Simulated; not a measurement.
A set of 12 reactions (redistribution), with CCSD(T)/CBS values in kJ/mol:

```tsv
reaction	ΔE
`[ZnH][C]1=C[SiH2]1` + `O/C=N/[SiH3]` → `O/C=[N]/[ZnH]` + `[SiH3]C1=C[SiH2]1`	16.1
`FBC(F)Cl` + `BN([SiH3])[SiH3]` → `FBN([SiH3])[SiH3]` + `BC(F)Cl`	-11.5
`CB[SiH2]S` + `O[SiH]([SiH3])[GaH2]` → `S[SiH2][GaH2]` + `CB[SiH](O)[SiH3]`	0.1
`[GeH3][SiH]1CO1` + `N[SiH2]SS` → `SS[SiH]1CO1` + `N[SiH2][GeH3]`	10.7
`N[Si]1(O)CC1` + `C[SiH](O)[SiH3]` → `O[Si]1([SiH3])CC1` + `C[SiH](N)O`	-22.0
`N#[C][Ge]([F])([F])[C]#N` + `N#C[SiH3]` → `N#[C][GeH]([F])[F]` + `N#C[SiH2]C#N`	-35.7
`CB[SiH2]S` + `O=COC(F)[SiH3]` → `CBOC=O` + `FC([SiH3])[SiH2]S`	-183.7
`CB[SiH2]SC` + `B[O][GeH2][CH3]` → `BO[SiH2]SC` + `C[BH][GeH2][CH3]`	-65.9
`C[SiH2]S[SiH3]` + `CBOCC` → `CCO[SiH2]C` + `CBS[SiH3]`	33.9
`O[SiH](F)[AlH2]` + `BS[SiH3]` → `B[S][AlH2]` + `O[SiH](F)[SiH3]`	-62.1
`CC[SiH](C)F` + `O=C=[N][SnH3]` → `C[SiH](F)N=C=O` + `C[CH2][SnH3]`	-37.6
`[NH2][Hf]([NH2])([OH])[Cl]` + `O[SiH2]/C=C/[SiH3]` → `[NH2][Hf]([NH2])([OH])[OH]` + `[SiH3]/C=C\[SiH2]Cl`	46.4
```

Isolated molecules relaxed with PBE0-D4/def2-TZVP; ΔE leaves out vibrations. CCSD(T)/CBS adds triple-zeta CCSD(T) − MP2 to the extrapolated MP2 energy (def2 sets, frozen cores). This one scheme is used for every species. Double bonds are as drawn, so ΔE can hold a change between cis and trans. Functionals use def2-TZVPP. B3LYP here is the variant with VWN-RPA as its local correlation; programs differ in this. def2 core potentials past Kr. For Ga, Ge, Hf, Sn outer-core shells are correlated without core-valence functions, which leaves a few kJ/mol of doubt a bond. Scalar relativity is left out up to krypton. Each species was taken in one conformer, which may not be the lowest. Close contacts that the SMILES don't draw, and that count in the energies: Cl···B 2.15 Å in `BC(F)Cl`.

Task: Give the mean, mean absolute and largest difference (level minus CCSD(T)/CBS, kJ/mol) for: PBE-D4, r2SCAN-D4, PBE0-D4, ωB97X-V, ωB97M-V, r2SCAN, B3LYP, MP2/def2-TZVPP, CCSD(T)/def2-TZVPP, MP2/def2-QZVPP, SCS-MP2/def2-QZVPP, HF/CBS(def2), MP2/CBS(def2), CCSD/CBS(def2). (Estimate.)

Result: Computed: 
| level | mean | mean absolute | largest |
| --- | --- | --- | --- |
| PBE-D4 | 1.4 | 4.5 | 13.7 |
| r2SCAN-D4 | 0.0 | 2.7 | -8.2 |
| PBE0-D4 | 1.6 | 2.8 | 9.5 |
| ωB97X-V | 2.2 | 2.5 | 7.6 |
| ωB97M-V | 0.3 | 1.4 | 2.8 |
| r2SCAN | 0.1 | 2.8 | -8.2 |
| B3LYP | 1.1 | 2.1 | 6.5 |
| MP2/def2-TZVPP | -0.4 | 2.3 | -5.9 |
| CCSD(T)/def2-TZVPP | 1.6 | 2.2 | 7.4 |
| MP2/def2-QZVPP | -1.4 | 1.7 | -7.7 |
| SCS-MP2/def2-QZVPP | 0.2 | 1.4 | -4.8 |
| HF/CBS(def2) | 4.0 | 4.9 | 19.5 |
| MP2/CBS(def2) | -1.9 | 2.1 | -8.5 |
| CCSD/CBS(def2) | 0.2 | 0.9 | 3.3 |

The largest T1 diagnostic in the set is 0.017, for `O/C=[N]/[ZnH]` (customary mark 0.02).

CCSD(T)/CBS is a level of theory with its own doubt, and the functionals carry their triple-zeta basis error, so these figures describe this set and don't rank the functionals.

Wall-clock times of runs on species here (6 to 15 atoms): PBE-D4/def2-TZVPP single point (47 runs), 0.7 to 7 s each on 2 to 4 threads, plus one NVIDIA H100 GPU for one of the runs; r2SCAN-D4/def2-TZVPP single point (47 runs), 1.4 to 18 s each on 2 to 4 threads, plus one NVIDIA H100 GPU for one of the runs; B97M-V/def2-TZVPP single point (36 runs), 2.1 to 21 s each on 2 to 4 threads; MP2/def2-QZVPP single point (43 runs), 7 to 47 s each on 2 to 4 threads, plus one NVIDIA H100 GPU for one of the runs; CCSD(T)/def2-QZVPP single point (2 runs), 34 to 58 s each on 2 to 4 threads, plus one NVIDIA H100 GPU for one of the runs; CCSD(T)/def2-TZVPP single point (45 runs), 4.8 s to 13 min each on 2 to 4 threads, plus one NVIDIA H100 GPU for 2 of the runs. They ran on various AMD EPYC, Arm Neoverse and Intel Xeon processors (where recorded). Some hosts and some GPUs were shared with other jobs. The program was a development build.
